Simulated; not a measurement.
Reactions of C$_{3}$H$_{7}$FSi (`C=CC[SiH2]F`).

Isolated molecules relaxed with PBE0-D4/def2-TZVP; ΔE leaves out vibrations. CCSD(T)/CBS is the MP2 limit (def2-TZVPP, def2-QZVPP) plus CCSD(T) − MP2 in def2-TZVPP, frozen cores. This one scheme is used for every species. Double bonds are as drawn, so ΔE can hold a change between cis and trans. DFT in def2-TZVPP. One conformer a species, not always the lowest.

```tsv
reaction	CCSD(T)/CBS(def2) (kJ/mol)
`C=CC[SiH2]F` → `FC/C=C/[SiH3]`	218
`C=CC[SiH2]F` + `[NH2][AlH2]` → `F[SiH2][NH][AlH2]` + propene	-76
`C=CC[SiH2]F` → `C[C@@H]1C[Si@@H]1F`	?
`C=CC[SiH2]F` + `O[SiH2]S` → `O[SiH2]S[SiH2]F` + propene	-67
`C=CC[SiH2]F` → `C/C=C(\F)[SiH3]`	211
`C=CC[SiH2]F` → `CC(C)[Si]F`	70
`C=CC[SiH2]F` + `C=N` → `C=CN=C` + `C[SiH2]F`	?
`C=CC[SiH2]F` + CH₃OH → `COC[SiH2]F` + ethylene	74
`C=CC[SiH2]F` → `C=C(F)C[SiH3]`	?
`C=CC[SiH2]F` + `C#COCC` → `C#CO[SiH2]F` + `C=CCCC`	-130
```

(1) Fill in the missing values. (Best estimate.)

Largest T1 diagnostic: 0.013, for `C#CO[SiH2]F`.

## Answers

(1) The program gave: `C=CC[SiH2]F` → `C[C@@H]1C[Si@@H]1F`: +56.0 kJ/mol; `C=CC[SiH2]F` + `C=N` → `C=CN=C` + `C[SiH2]F`: -8.6 kJ/mol; `C=CC[SiH2]F` → `C=C(F)C[SiH3]`: +201.0 kJ/mol.

Wall times of runs on species here: PBE0-D4/def2-TZVP vibrational analysis (16 runs), 11 s to 4.6 min each. They ran on 2 to 4 threads of various AMD EPYC, Arm Neoverse and Intel Xeon processors (where recorded), plus one NVIDIA H100 GPU for one of the runs. Some shared hosts and GPUs; development build.
